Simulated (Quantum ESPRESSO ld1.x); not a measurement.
Task: Species: Fr4+. Configuration: [Hg] 6p2.5 7s0.5 (fractional occupations, a model configuration). Calculated with ld1.x of Quantum ESPRESSO 7.5: scalar-relativistic Kohn-Sham, LDA (Slater exchange, Perdew-Wang correlation), spin-polarised, spherical densities, point nucleus; open shells are filled with parallel spins first. Some entries of the table are withheld. Estimate them.

| orbital | occ. | eigenvalue (Ry) | <r^2> (bohr^2) | <1/r> (bohr^-1) |
|---|---|---|---|---|
| 1s up | 1 | -7451.81 | 0.0003054 | 111.5 |
| 1s down | 1 | -7451.80 | 0.0003054 | 111.5 |
| 2s up | 1 | -1365.92 | 0.004599 | 26.23 |
| 2s down | 1 | -1365.91 | 0.004599 | 26.23 |
| 2p up | 3 | -1155.05 | 0.004007 | 22.50 |
| 2p down | 3 | -1155.05 | 0.004007 | 22.50 |
| 3s up | 1 | -339.304 | 0.02950 | 9.701 |
| 3s down | 1 | -339.299 | 0.02950 | 9.701 |
| 3p up | 3 | -279.911 | 0.03105 | 8.635 |
| 3p down | 3 | -279.906 | 0.03105 | 8.635 |
| 3d up | 5 | -223.972 | 0.02576 | 8.063 |
| 3d down | 5 | -223.967 | 0.02576 | 8.063 |
| 4s up | 1 | -84.4370 | 0.1384 | 4.211 |
| 4s down | 1 | -84.4299 | 0.1384 | 4.211 |
| 4p up | 3 | -65.0011 | 0.1600 | 3.746 |
| 4p down | 3 | -64.9935 | 0.1600 | 3.746 |
| 4d up | 5 | -43.9818 | 0.1766 | 3.380 |
| 4d down | 5 | -43.9735 | 0.1766 | 3.380 |
| 4f up | 7 | -21.1480 | 0.1863 | 3.020 |
| 4f down | 7 | -21.1392 | 0.1862 | 3.020 |
| 5s up | 1 | -19.4678 | 0.6268 | 1.847 |
| 5s down | 1 | -19.4492 | 0.6264 | 1.848 |
| 5p up | 3 | -13.6997 | 0.8047 | 1.593 |
| 5p down | 3 | -13.6781 | 0.8027 | 1.595 |
| 5d up | 5 | -7.36780 | 1.203 | 1.279 |
| 5d down | 5 | -7.32871 | 1.190 | 1.285 |
| 6s up | 1 | -5.06598 | 3.113 | 0.7783 |
| 6s down | 1 | -4.92903 | 3.078 | 0.7857 |
| 6p up | 2.5 | -3.68022 | (1) | 0.6443 |
| 6p down | 0 | -3.52301 | (2) | 0.6465 |
| 6d up | 0 | -2.22205 | 7.949 | 0.4774 |
| 6d down | 0 | -2.08127 | 8.296 | 0.4664 |
| 7s up | 0.5 | (3) | 12.48 | 0.3853 |
| 7s down | 0 | (4) | 12.99 | 0.3752 |
| 7p up | 0 | (5) | 17.19 | 0.3290 |
| 7p down | 0 | (6) | 18.09 | 0.3192 |

Result: 
(1) 6p up <r^2> (bohr^2): 4.416
(2) 6p down <r^2> (bohr^2): 4.419
(3) 7s up eigenvalue (Ry): -2.07709
(4) 7s down eigenvalue (Ry): -1.98129
(5) 7p up eigenvalue (Ry): -1.63497
(6) 7p down eigenvalue (Ry): -1.56319

Run time: the calculation behind this took 1.1 s of wall time on one thread (processor not recorded).
